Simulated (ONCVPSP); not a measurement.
**thorium: one change to an ONCV potential, before and after**

Th, optimised norm-conserving Vanderbilt (ONCV), made with ONCVPSP 4.0.1 (PBE, scalar-relativistic). Core [Xe] 4f14 5d10, reference 6s2 6p6 6d2.5 7s1.5. Waves: 6s+7s: rc 2.45 bohr, ncon 4, nbas 7, qcut 4.7 1/bohr, 2 projectors; 6p: rc 2.70 bohr, ncon 4, nbas 7, qcut 4.3 1/bohr, 2 projectors, debl 2.6 Ha; 6d: rc 4.00 bohr, ncon 4, nbas 9, qcut 3.6 1/bohr, 1 projector; f scattering state at 0.32 Ha: rc 4.25 bohr, ncon 5, nbas 8, qcut 2.5 1/bohr, 3 projectors, debl 3.5 Ha. Local part: polynomial inside 2.30 bohr (lpopt 5, dvloc0 0 Ha). Core correction: none.

In the f channel the program set the typed energies aside and used -0.121, 3.379, 6.879 Ha.

All-electron outer shells of the reference configuration (PBE, scalar-relativistic, ld1.x):

```tsv
shell	level (eV)	outermost node (bohr)	outermost maximum (bohr)
6s	-45.35	0.81	1.42
6p	-22.85	0.93	1.67
7s	-4.21	1.82	3.53
6d	-2.79	1.13	2.43
```

Change: all radii scaled by about 0.96 (s 2.34, p 2.58, d 3.84, f 4.08 bohr); local potential polynomial inside 2.20 bohr (lpopt 5, dvloc0 0 Ha).

Cutoffs: the cutoffs (Ha) at which the residual kinetic energy of the hardest occupied pseudo-wave falls to 1 and 0.1 mHa per electron; they do not see the model core or the augmentation charge, which bear on the density cutoff. Errors are all-electron minus pseudo energies relative to the spin-unpolarised reference configuration.

**Question.** How do hardness, ghosts and transferability respond?

**Answer.** The potential gets neither clearly harder nor softer (8.4 Ha and 10 Ha → 8.8 Ha and 11 Ha); the s channel sets the loose cutoff, while the largest relative change is in p, which becomes harder; of the 4 tests that both files solve, the error grows in 0 and shrinks in 1 by more than 15 % and 0.3 meV (median size 1.7 → 1.7 meV); neither file shows a bound ghost.

| quantity | base | changed |
| --- | --- | --- |
| cutoff, loose | 8.4 Ha | 8.8 Ha |
| cutoff, tight | 10 Ha | 11 Ha |
| loose cutoff by channel | s 8.4 Ha, p 4.4 Ha, d 4.1 Ha | s 8.8 Ha, p 6.4 Ha, d 4.2 Ha |
| bound ghosts | none | none |
| GHOST(+) flags under 300 eV | f at 211.7 eV | s at 113.0 eV |
| error for 6s2 6p6 6d2 7s2, meV [ΔE -0.69 eV] | +0.9 | +0.8 |
| error for 6s2 6p6 6d2 7s1, meV [ΔE 6.20 eV] | +0.2 | +0.2 |
| error for 6s2 6p6 6d2 7s0, meV [ΔE 18.38 eV] | -4.8 | -3.3 |
| error for 6s2 6p6 6d3 7s1, meV [ΔE 0.73 eV] | -2.6 | -2.7 |

Base: The cutoffs count occupied waves only; projector 3 of the f channel, the hardest unoccupied one, needs 22 Ha at the loose tolerance.

Of two timed runs behind this, the shorter took 6.1 s of wall time and the longer 6.3 s, on one thread (processor not recorded).
